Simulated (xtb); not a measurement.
CH$_{4}$OZn, charge -1, doublet, geometry from GFN2-xTB (such geometries of metal compounds can be far from the true shape) (a state made from the parent by changing its charge; the spin is typed, not shown lowest).

xtb was given this input:
```
$ xtb mol.xyz --gfn 1 --chrg -1 --uhf 1 --etemp 10000 --json

# file mol.xyz
7

Zn     0.02861537     0.13070529     0.46453248
C     -0.21930429     1.47878168    -1.45360347
H     -0.98120992     2.26356288    -1.36154620
H     -0.51280517     0.84412804    -2.29240487
H      0.71295866     1.98009758    -1.74077439
O      0.12606942    -1.90275807    -0.04415482
H      0.22986553    -2.65957263     0.53361042
```

### Question
Predict the total energy (a free energy at this electronic temperature) from GFN1-xTB (xtb 6.7.1).

### Answer
-9.9403 Eh

### Question
What partial charges in atom order does GFN1-xTB give?

### Answer
Zn1 -0.17, C2 -0.26, H3 -0.04, H4 -0.01, H5 -0.03, O6 -0.74, H7 0.24
